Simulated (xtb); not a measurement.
xtb input (GFN1-xTB):

```bash
xtb mol.xyz --gfn 1 --sp --chrg -1 --uhf 1
```
mol.xyz:
```
2

As    -0.00000000    -0.00000000    -1.10258261
As     0.00000000     0.00000000     1.10258261
```

Output:

```
-----------------------------------------------------------
     |                   =====================                   |
     |                           x T B                           |
     |                   =====================                   |
     |                         S. Grimme                         |
     |          Mulliken Center for Theoretical Chemistry        |
     |                    University of Bonn                     |
      -----------------------------------------------------------

   xtb is free software: you can redistribute it and/or modify it under
   the terms of the GNU Lesser General Public License as published by
   the Free Software Foundation, either version 3 of the License, or
   (at your option) any later version.

   xtb is distributed in the hope that it will be useful,
   but WITHOUT ANY WARRANTY; without even the implied warranty of
   MERCHANTABILITY or FITNESS FOR A PARTICULAR PURPOSE.  See the
   GNU Lesser General Public License for more details.

   Cite this work as:
   * C. Bannwarth, E. Caldeweyher, S. Ehlert, A. Hansen, P. Pracht,
     J. Seibert, S. Spicher, S. Grimme, WIREs Comput. Mol. Sci., 2020, 11,
     e01493. DOI: 10.1002/wcms.1493

   for GFN2-xTB:
   * C. Bannwarth, S. Ehlert and S. Grimme., J. Chem. Theory Comput., 2019,
     15, 1652-1671. DOI: 10.1021/acs.jctc.8b01176
   for GFN1-xTB:
   * S. Grimme, C. Bannwarth, P. Shushkov, J. Chem. Theory Comput., 2017,
     13, 1989-2009. DOI: 10.1021/acs.jctc.7b00118
   for GFN0-xTB:
   * P. Pracht, E. Caldeweyher, S. Ehlert, S. Grimme, ChemRxiv, 2019, preprint.
     DOI: 10.26434/chemrxiv.8326202.v1
   for GFN-FF:
   * S. Spicher and S. Grimme, Angew. Chem. Int. Ed., 2020, 59, 15665-15673.
     DOI: 10.1002/anie.202004239

   for ALPB and GBSA implicit solvation:
   * S. Ehlert, M. Stahn, S. Spicher, S. Grimme, J. Chem. Theory Comput.,
     2021, 17, 4250-4261. DOI: 10.1021/acs.jctc.1c00471

   for ddCOSMO and CPCM-X implicit solvation:
   * M. Stahn, S. Ehlert, S. Grimme, J. Phys. Chem. A,
     2023, XX, XXXX-XXXX. DOI: 10.1021/acs.jpca.3c04382

   for DFT-D4:
   * E. Caldeweyher, C. Bannwarth and S. Grimme, J. Chem. Phys., 2017,
     147, 034112. DOI: 10.1063/1.4993215
   * E. Caldeweyher, S. Ehlert, A. Hansen, H. Neugebauer, S. Spicher,
     C. Bannwarth and S. Grimme, J. Chem. Phys., 2019, 150, 154122.
     DOI: 10.1063/1.5090222
   * E. Caldeweyher, J.-M. Mewes, S. Ehlert and S. Grimme, Phys. Chem. Chem. Phys.
     2020, 22, 8499-8512. DOI: 10.1039/D0CP00502A

   for sTDA-xTB:
   * S. Grimme and C. Bannwarth, J. Chem. Phys., 2016, 145, 054103.
     DOI: 10.1063/1.4959605

   in the mass-spec context:
   * V. Asgeirsson, C. Bauer and S. Grimme, Chem. Sci., 2017, 8, 4879.
     DOI: 10.1039/c7sc00601b
   * J. Koopman and S. Grimme, ACS Omega 2019, 4, 12, 15120-15133.
     DOI: 10.1021/acsomega.9b02011

   for metadynamics refer to:
   * S. Grimme, J. Chem. Theory Comput., 2019, 155, 2847-2862
     DOI: 10.1021/acs.jctc.9b00143

   for SPH calculations refer to:
   * S. Spicher and S. Grimme, J. Chem. Theory Comput., 2021, 17, 1701-1714
     DOI: 10.1021/acs.jctc.0c01306

   for ONIOM refer to:
   * C. Plett, A. Katbashev, S. Ehlert, S. Grimme, M. Bursch,
     Phys. Chem. Chem. Phys., 2023, 25, 17860-17868. DOI: 10.1039/D3CP02178E

   for DIPRO refer to:
   * J. Kohn, N. Gildemeister, S. Grimme, D. Fazzi, A. Hansen,
     J. Chem. Phys., 2023, just accepted.

   for PTB refer to:
   * S. Grimme, M. Mueller, A. Hansen, J. Chem. Phys., 2023, 158, 124111.
     DOI: 10.1063/5.0137838

   with help from (in alphabetical order)
   P. Atkinson, C. Bannwarth, F. Bohle, G. Brandenburg, E. Caldeweyher
   M. Checinski, S. Dohm, S. Ehlert, S. Ehrlich, I. Gerasimov, C. Hölzer
   A. Katbashev, J. Kohn, J. Koopman, C. Lavigne, S. Lehtola, F. März, M. Müller,
   F. Musil, H. Neugebauer, J. Pisarek, C. Plett, P. Pracht, F. Pultar,
   J. Seibert, P. Shushkov, S. Spicher, M. Stahn, M. Steiner, T. Strunk,
   J. Stückrath, T. Rose, and J. Unsleber

   ID    Z sym.   atoms
    1   33 As     1, 2

           -------------------------------------------------
          |                Calculation Setup                |
           -------------------------------------------------

           -------------------------------------------------
          |                 G F N 1 - x T B                 |
           -------------------------------------------------

        Reference                      10.1021/acs.jctc.7b00118
      * Hamiltonian:
        H0-scaling (s, p, d)           1.850000    2.250000    2.000000
        zeta-weighting                 0.000000
      * Dispersion:
        s8                             2.400000
        a1                             0.630000
        a2                             5.000000
        s9                             0.000000
      * Repulsion:
        kExp                           1.500000
        rExp                           1.000000
      * Coulomb:
        alpha                          2.000000
        third order                    atomic
        anisotropic                    false
      * Halogen bond correction:
        rad-scale                      1.300000
        damping                        0.440000

          ...................................................
          :                      SETUP                      :
          :.................................................:
          :  # basis functions                  20          :
          :  # atomic orbitals                  18          :
          :  # shells                            6          :
          :  # electrons                        11          :
          :  # halogen bonds                     0          :
          :  max. iterations                   250          :
          :  Hamiltonian                  GFN1-xTB          :
          :  restarted?                      false          :
          :  GBSA solvation                  false          :
          :  PC potential                    false          :
          :  electronic temp.          300.0000000     K    :
          :  accuracy                    1.0000000          :
          :  -> integral cutoff          0.2500000E+02      :
          :  -> integral neglect         0.1000000E-07      :
          :  -> SCF convergence          0.1000000E-05 Eh   :
          :  -> wf. convergence          0.2000000E-04 e    :
          :  Broyden damping             0.4000000          :
          :  net charge                         -1          :
          :  unpaired electrons                  1          :
          ...................................................

 iter      E             dE          RMSdq      gap      omega  full diag
   1     -4.7378270 -0.473783E+01  0.376E+00    0.00       0.0  T
   2     -4.7378276 -0.621382E-06  0.225E+00    0.00       1.0  T
   3     -4.7378280 -0.345865E-06  0.815E-03    0.00       8.7  T
   4     -4.7378280 -0.684786E-12  0.462E-03    0.00      15.3  T
   5     -4.7378280 -0.365930E-12  0.229E-09    0.00  100000.0  T
   6     -4.7378280  0.000000E+00  0.136E-09    0.00  100000.0  T

   *** convergence criteria satisfied after 6 iterations ***

         #    Occupation            Energy/Eh            Energy/eV
      -------------------------------------------------------------
         1        2.0000           -0.2461051              -6.6969
         2        2.0000           -0.1795450              -4.8857
         3        2.0000            0.0709839               1.9316
         4        2.0000            0.0823447               2.2407
         5        2.0000            0.0823447               2.2407
         6        0.5000            0.1554942               4.2312 (HOMO)
         7        0.5000            0.1554942               4.2312 (LUMO)
         8                          0.3111482               8.4668
         9                          0.3459545               9.4139
        10                          0.3459545               9.4139
        11                          0.4223981              11.4940
       ...                                ...                  ...
        18                          1.4070723              38.2884
      -------------------------------------------------------------
                  HL-Gap            0.0000000 Eh            0.0000 eV
             Fermi-level            0.1372068 Eh            3.7336 eV

 SCC (total)                   0 d,  0 h,  0 min,  0.005 sec
 SCC setup                      ...        0 min,  0.000 sec (  4.440%)
 Dispersion                     ...        0 min,  0.000 sec (  0.960%)
 classical contributions        ...        0 min,  0.000 sec (  0.713%)
 integral evaluation            ...        0 min,  0.001 sec ( 29.017%)
 iterations                     ...        0 min,  0.002 sec ( 34.425%)
 molecular gradient             ...        0 min,  0.001 sec ( 25.291%)
 printout                       ...        0 min,  0.000 sec (  4.689%)

         :::::::::::::::::::::::::::::::::::::::::::::::::::::
         ::                     SUMMARY                     ::
         :::::::::::::::::::::::::::::::::::::::::::::::::::::
         :: total energy              -4.729650361982 Eh    ::
         :: gradient norm              0.027399117643 Eh/a0 ::
         :: HOMO-LUMO gap              0.000000000000 eV    ::
         ::.................................................::
         :: SCC energy                -4.737827975323 Eh    ::
         :: -> electrostatic           0.216273874677 Eh    ::
         :: repulsion energy           0.008674142447 Eh    ::
         :: dispersion energy         -0.000496529106 Eh    ::
         :: halogen bond corr.         0.000000000000 Eh    ::
         :: add. restraining           0.000000000000 Eh    ::
         :: total charge              -1.000000000000 e     ::
         :::::::::::::::::::::::::::::::::::::::::::::::::::::

           -------------------------------------------------
          |                Property Printout                |
           -------------------------------------------------

    * Orbital Energies and Occupations

         #    Occupation            Energy/Eh            Energy/eV
      -------------------------------------------------------------
         1        2.0000           -0.2461051              -6.6969
         2        2.0000           -0.1795450              -4.8857
         3        2.0000            0.0709839               1.9316
         4        2.0000            0.0823447               2.2407
         5        2.0000            0.0823447               2.2407
         6        0.5000            0.1554942               4.2312 (HOMO)
         7        0.5000            0.1554942               4.2312 (LUMO)
         8                          0.3111482               8.4668
         9                          0.3459545               9.4139
        10                          0.3459545               9.4139
        11                          0.4223981              11.4940
        12                          0.4223981              11.4940
        13                          0.4318014              11.7499
        14                          0.4318014              11.7499
        15                          0.5568072              15.1515
        16                          0.6769364              18.4204
        17                          0.6769364              18.4204
        18                          1.4070723              38.2884
      -------------------------------------------------------------
                  HL-Gap            0.0000000 Eh            0.0000 eV
             Fermi-level            0.1372068 Eh            3.7336 eV

  Mulliken/CM5 charges         n(s)   n(p)   n(d)
     1As   -0.50000 -0.50000   1.903  3.383  0.213
     2As   -0.50000 -0.50000   1.903  3.383  0.213
Note: The following floating-point exceptions are signalling: IEEE_DENORMAL
normal termination of xtb

Wiberg/Mayer (AO) data.
largest (>0.10) Wiberg bond orders for each atom

 ---------------------------------------------------------------------------
     #   Z sym  total        # sym  WBO       # sym  WBO       # sym  WBO
 ---------------------------------------------------------------------------
     1  33 As   2.759 --     2 As   2.759
     2  33 As   2.759 --     1 As   2.759
 ---------------------------------------------------------------------------

Topologies differ in total number of bonds
Writing topology from bond orders to xtbtopo.mol

 dipole moment from electron density (au)
     X       Y       Z
  -0.0000   0.0000  -0.0000  total (Debye):    0.000

           -------------------------------------------------
          | TOTAL ENERGY               -4.729650361982 Eh   |
          | GRADIENT NORM               0.027399117643 Eh/α |
          | HOMO-LUMO GAP               0.000000000000 eV   |
           -------------------------------------------------

------------------------------------------------------------------------
------------------------------------------------------------------------
 total:
 SCF:
```
